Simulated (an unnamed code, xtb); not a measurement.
CH6FGaSi: which of two structures lies lower

Structure I: `[CH3][GaH][SiH2]F`, a singlet. Structure II: a singlet given by its coordinates. Both are isolated molecules in the gas phase, relaxed with r2SCAN-D4/def2-SVP; the shapes shown needn't be the lowest conformers.

I (Å):

```tsv
atom	x (Å)	y (Å)	z (Å)
C	1.5107	0.7492	2.7780
F	-1.9344	2.4206	1.6996
Ga	0.6179	0.3809	1.0674
Si	-1.4720	1.4242	0.4797
H	0.9685	1.4763	3.3992
H	2.5305	1.1274	2.5937
H	1.6222	-0.1899	3.3465
H	1.2946	-0.6263	0.0646
H	-1.3834	2.2541	-0.7644
H	-2.5789	0.4375	0.2658
```

II (Å):

```xyz
10

C     0.2330    1.0634   -0.5920
F    -0.8496   -1.3365   -0.0243
Ga    0.4524    0.1752    1.2036
Si   -0.7860   -0.2746   -1.3379
H    -0.1680   -1.0558   -2.4429
H     1.1993    1.2123   -1.0985
H    -0.2969    2.0254   -0.5131
H     1.7295   -0.6931    1.4372
H    -0.5600    0.5512    2.3319
H    -2.2044    0.0510   -1.6466
```

Close contacts (Å): C1–Ga3 2.02, C1–Si4 1.84, F2–Si4 1.69, Ga3–Si4 2.86, C1–H6 1.10, C1–H7 1.10, Ga3–H8 1.56, Ga3–H9 1.56, Si4–H5 1.49, Si4–H10 1.49.

**Question.** Estimate which is lower in electronic energy at CCSD(T)/def2-SVP + ΔMP2/def2-TZVPP, and by roughly how much.

**Answer.** The CCSD(T)/def2-SVP + ΔMP2/def2-TZVPP calculation puts structure II lower, by 4.3 kcal/mol.

How the difference moves with the method:

| level | geometry | E(II) − E(I) (kcal/mol) | departure from the last row (kcal/mol) | job, with rough time for the two |
| --- | --- | --- | --- | --- |
| r2SCAN-D4/def2-SVP | r2SCAN-D4/def2-SVP | −6.3 | −2.0 | optimisation, 1.8 min |
| HF/def2-SVP | r2SCAN-D4/def2-SVP | −5.1 | −0.8 | part of the CCSD(T) run |
| MP2/def2-SVP | r2SCAN-D4/def2-SVP | −7.9 | −3.6 | part of the CCSD(T) run |
| CCSD(T)/def2-SVP | r2SCAN-D4/def2-SVP | −6.6 | −2.3 | single point |
| CCSD(T)/def2-SVP + ΔMP2/def2-TZVPP | r2SCAN-D4/def2-SVP | −4.3 |  | single point, 26 s |

None of the levels shown reverses the order. The largest departure from CCSD(T)/def2-SVP + ΔMP2/def2-TZVPP is that of MP2/def2-SVP, 3.6 kcal/mol. Levels run at GFN2-xTB geometries aren't shown. The last row adds to CCSD(T) the change of the MP2 difference between the two basis sets, here +2.3 kcal/mol.

With harmonic frequencies from r2SCAN-D4/def2-SVP (ideal gas, rigid rotor, one conformer each, 298.15 K, 1 atm): on the last row, ΔE + ΔZPE = −5.2 kcal/mol. A mode under 50 cm⁻¹ makes harmonic enthalpies and free energies unreliable, so none is given.

The correlated steps freeze 16 core orbitals; the filled d shell of Ga is correlated, in a basis made for valence electrons. Run with the unnamed code; the last row on 2 threads of AMD EPYC 7R43 64-Core Processor (Zen 3) on a shared host.

Hardware: 14 timed runs behind this (inputs of 10 atoms), on 2 threads of AMD EPYC 7R43 (Zen 3). The machines were shared with other jobs. The unnamed code was a development build.
